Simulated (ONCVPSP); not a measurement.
## PBE ONCV dataset for technetium (Tc), fully relativistic all-electron reference.

| Quantity | Value |
| --- | --- |
| Element | technetium (Tc) |
| Generator | ONCVPSP 4.0.1 |
| Type | optimised norm-conserving Vanderbilt (ONCV) |
| Functional | PBE |
| Relativity | fully relativistic |
| Frozen core | [Kr] |
| Valence charge | 7 |
| Reference configuration | 4d5 5s0.5 (charge +1.5) |
| Partial waves | 5s: rc 2.50 bohr, ncon 3, nbas 7, qcut 2.3 1/bohr, 2 projectors, debl 2.6 Ha; p scattering state at 0.3 Ha: rc 2.20 bohr, ncon 4, nbas 8, qcut 4.2 1/bohr, 2 projectors, debl 0.6 Ha; 4d: rc 2.35 bohr, ncon 4, nbas 8, qcut 6.2 1/bohr, 2 projectors, debl 3.5 Ha; f scattering state at 0.18 Ha: rc 2.10 bohr, ncon 4, nbas 7, qcut 4.7 1/bohr, 2 projectors, debl 1.6 Ha |
| Local potential | polynomial inside 1.80 bohr (lpopt 5, dvloc0 3 Ha) |
| Core correction | Teter function, fcfact 6, rcfact 1.6 |

Open shells are filled in proportion to 2j + 1.

Task: Does this generation succeed?

Result: No. ONCVPSP 4.0.1 stopped with "ERROR pspot: first pseudo wave function has node, program will stop": the optimised pseudo-wave of the first projector has a node, so the radial equation cannot be inverted for a potential. It happened in the p channel.

Time and hardware: the ONCVPSP run behind this lasted 1.8 s of wall time on one thread (processor not recorded).
